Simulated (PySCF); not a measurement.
H$_{8}$N$_{3}$Si$_{3}$, charge +1, singlet, at a GFN2-xTB geometry (a state made from the parent by changing its charge); HF/cc-pVDZ (PySCF).

Input for PySCF:
```python
from pyscf import gto, scf

mol = gto.Mole()
mol.atom = '''
    N     0.62299801   -1.54036233    0.08250806
    Si    1.73964170   -0.32533015   -0.18897763
    N     1.11405294    1.22550422   -0.16891072
    Si   -0.60285170    1.73300251    0.00928528
    N    -1.49639650    0.25526403   -0.12757313
    Si   -1.16019011   -1.39605226    0.27350873
    H     0.95028882   -2.49475643    0.13332461
    H     3.13092010   -0.59443914   -0.43434845
    H     1.74763573    2.00385493   -0.28412092
    H    -0.88752388    2.57630217   -1.14445312
    H    -0.67403132    2.35717295    1.32784228
    H    -2.47003439    0.41044644   -0.34095973
    H    -1.73856370   -2.26547213   -0.74299525
    H    -1.41567068   -1.73863140    1.67011209
'''
mol.basis = 'cc-pvdz'
mol.charge = 1
mol.verbose = 5
mol.build()

mf = scf.RHF(mol)
mf.kernel()
```

What does PySCF print? Leave out banner, timings and long lists.


```
PySCF version 2.14.0

[INPUT] verbose = 5
[INPUT] max_memory = 4000
[INPUT] num. atoms = 14
[INPUT] num. electrons = 70
[INPUT] charge = 1
[INPUT] spin (= nelec alpha-beta = 2S) = 0
[INPUT] symmetry False subgroup None
[INPUT] Mole.unit = angstrom
[INPUT] Symbol           X                Y                Z      unit          X                Y                Z       unit  Magmom
[...]
[INPUT] ---------------- BASIS SET ----------------
[INPUT] l, kappa, [nprim/nctr], expnt,             c_1 c_2 ...
[INPUT] N
[...]
                                1357              0.005389 -0.001208
                                309.3             0.027406 -0.005992
                                87.73             0.103207 -0.024544
                                28.56             0.278723 -0.067459
                                10.21             0.44854 -0.158078
                                3.838             0.278238 -0.121831
                                0.7466            0.01544 0.549003
[...]
                                2.917             0.217169
                                0.7973            0.510319
[...]
[INPUT] Si
[...]
                                11820             0.00209717 -0.000555116 0.000142236
                                2692              0.0108506 -0.00293805 0.000752185
                                763.4             0.0436754 -0.0117687 0.00302279
                                249.6             0.137653 -0.0402907 0.0103677
                                90.28             0.316644 -0.100609 0.0262563
                                35.29             0.418581 -0.196528 0.0523989
                                14.51             0.210212 -0.102382 0.0290959
                                4.053             0.0144952 0.52719 -0.178003
                                1.482             -0.0020359 0.593251 -0.346874
                                0.2517            0.000624186 0.0332652 0.62302
[...]
                                74.42             0.0298811 -0.00630328
                                23.48             0.127212 -0.0288255
                                8.488             0.320943 -0.069456
                                3.217             0.455429 -0.119493
                                1.229             0.268563 -0.0199581
                                0.2964            0.0188336 0.510268
[...]
[INPUT] H
[...]
                                1.962             0.137977
[...]
[...]
  mo_energy =
[-6.90486415e+01 -6.89711748e+01 -6.89711532e+01 -1.57426515e+01
 -1.57425741e+01 -1.56874631e+01 -6.39291240e+00 -6.31448936e+00
 -6.31446401e+00 -4.49966327e+00 -4.49852118e+00 -4.49828761e+00
 -4.42198627e+00 -4.42196477e+00 -4.42097923e+00 -4.42094152e+00
 -4.41969967e+00 -4.41967299e+00 -1.35090442e+00 -1.31309797e+00
 -1.28076470e+00 -9.26164401e-01 -9.05015121e-01 -8.87768082e-01
 -7.95521645e-01 -7.85607536e-01 -7.48687646e-01 -7.37154764e-01
 -7.10559537e-01 -6.76988646e-01 -6.70972381e-01 -6.47666289e-01
 -6.25750372e-01 -5.75041785e-01 -5.45878160e-01 -9.47244712e-02
 -3.13265180e-02 -1.23928916e-02  1.32166646e-02  2.61663716e-02
  4.63180710e-02  5.03822578e-02  5.84351427e-02  9.11621006e-02
  1.02720689e-01  1.23438607e-01  1.30847163e-01  1.40467105e-01
  1.51727991e-01  1.65819792e-01  2.00169153e-01  2.56077111e-01
  2.80163203e-01  2.98960834e-01  3.00350536e-01  3.17339930e-01
  3.30363727e-01  3.43319007e-01  3.56301547e-01  3.56933941e-01
  3.94062890e-01  3.99024309e-01  4.07770853e-01  4.38546888e-01
  4.70243959e-01  4.70734913e-01  4.98117231e-01  5.06308469e-01
  5.14961688e-01  5.30779405e-01  5.37689242e-01  5.77529215e-01
  6.32979391e-01  6.82785111e-01  7.38931316e-01  7.58089008e-01
  7.80619318e-01  8.03910610e-01  8.65784567e-01  8.97110269e-01
  9.17312208e-01  9.53524317e-01  9.57095985e-01  9.86096040e-01
  9.86902201e-01  1.00102835e+00  1.04355734e+00  1.06770784e+00
  1.09224737e+00  1.09420864e+00  1.14626178e+00  1.27343536e+00
  1.28300403e+00  1.30867164e+00  1.35188929e+00  1.36265448e+00
  1.38877839e+00  1.44499691e+00  1.47342887e+00  1.50354810e+00
  1.52157721e+00  1.58159645e+00  1.59452448e+00  1.60961134e+00
  1.61203405e+00  1.62995567e+00  1.69755714e+00  1.73981592e+00
  1.75376916e+00  1.77299484e+00  1.93209904e+00  1.93332027e+00
  1.94599422e+00  1.99327835e+00  2.03063909e+00  2.05254881e+00
  2.07099428e+00  2.07273507e+00  2.14426345e+00  2.17465784e+00
  2.20272277e+00  2.22183583e+00  2.22232657e+00  2.25642358e+00
  2.32743897e+00  2.33051876e+00  2.40155013e+00  2.41382049e+00
  2.49163027e+00  2.50258558e+00  2.52586013e+00  2.57330929e+00
  2.58266640e+00  3.04641118e+00  3.07033872e+00  3.10335345e+00]
E1 = -2331.2899914890277  E2 = 838.2542033127069  Ecoul = 922.1516244138428  Exc = -83.89742110113593
Extra cycle  E= -1034.72884778859  delta_E= -1.03e-10  |g|= 8.52e-06  |ddm|= 1.93e-05
converged SCF energy = -1034.72884778859
```
